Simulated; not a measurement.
Computed with an electronic-structure code on PBE0-D4/def2-TZVP structures; ΔE is electronic, products minus reactants. CBS: MP2 limit from def2 TZ/QZ plus the TZ coupled-cluster correction, frozen cores. Each species was taken in one conformer, which may not be the lowest.

Reaction (redistribution): `B[SiH](F)CC` + `CNBCl` → `B[SiH](F)Cl` + `CCBNC`

| species | CCSD/def2-TZVPP energy (Eh) |
| --- | --- |
| `B[SiH](F)CC` | -494.46132 |
| `CNBCl` | -580.27560 |
| `B[SiH](F)Cl` | -875.16359 |
| `CCBNC` | -199.57904 |

(1) Work out ΔE.

Largest T1 diagnostic among the species: 0.011.

## Answers

(1) ΔE = (-875.16359) + (-199.57904) − (-494.46132) − (-580.27560) = -0.00571 Eh = -15.0 kJ/mol. CCSD(T)/CBS gives -16.9 kJ/mol.

Wall times of runs on species here: CCSD(T)/def2-TZVPP single point (4 runs), 38 s to 14 min each. They ran on 2 to 4 threads of Arm Neoverse V1 or Arm Neoverse V2 (where recorded). Some shared hosts; development build.
